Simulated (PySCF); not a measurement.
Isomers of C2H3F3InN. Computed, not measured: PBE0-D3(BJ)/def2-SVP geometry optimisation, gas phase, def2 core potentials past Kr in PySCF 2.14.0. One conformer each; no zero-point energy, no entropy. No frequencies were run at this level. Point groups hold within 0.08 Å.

Question: Rank from lowest to highest electronic energy at this level (kJ/mol).
A. In(CNMe)F3, `C[N+]#[C-]->[In]([F])([F])[F]`
B. In(NCMe)F3, `CC#[N]->[In]([F])([F])[F]`

Answer: B (0.0), A (85.6).

```
                       SMILES      E (Eh)  E rel (kJ/mol)  dipole (D)  point group       A, B, C (MHz)
    CC#[N]->[In]([F])([F])[F]  -621.73211             0.0        9.43     near C3v  2340, 816.1, 813.0
C[N+]#[C-]->[In]([F])([F])[F]  -621.69952            85.6        9.83            –  2343, 788.3, 786.9
```

***

Isomers of C3H2IOP. Theory: PBE0-D3(BJ)/def2-SVP geometry optimisation, gas phase, def2 core potentials past Kr in PySCF. Energies are electronic, without zero-point or thermal terms, for one conformer each. No frequencies were run at this level. Point groups hold within 0.08 Å.

Problem. Rank from lowest to highest electronic energy at this level (kcal/mol).
A. `p1c(I)occ1`
B. `Ic1cpco1`

Solution. A (0.0), B (0.6).

Neighbours under 2.5 kcal/mol apart (Ic1occp1 and Ic1cpco1) can change places with a better method, another conformer or zero-point energy.

```tsv
SMILES	E (Eh)	E rel (kcal/mol)	dipole (D)	point group	A, B, C (MHz)
Ic1occp1	-829.19104	0.0	1.56	Cs	5151, 853.5, 732.2
Ic1cpco1	-829.19002	0.6	0.32	Cs	7517, 702.6, 642.5
```

Problem. As an exercise, what shares would exp(−E/RT) give at 1000 K from these electronic energies alone (no entropy, no degeneracies)?

Solution. RT = 1.987 kcal/mol: Ic1occp1 58.0 %, Ic1cpco1 42.0 %.

Timing: 4 timed runs behind this (PBE0-D3(BJ)/def2-SVP geometry optimisation; inputs of 8 to 10 atoms) took 40 to 68 s of wall time each, on one thread of various Arm Neoverse and Intel Xeon processors. The hosts were shared with other jobs.
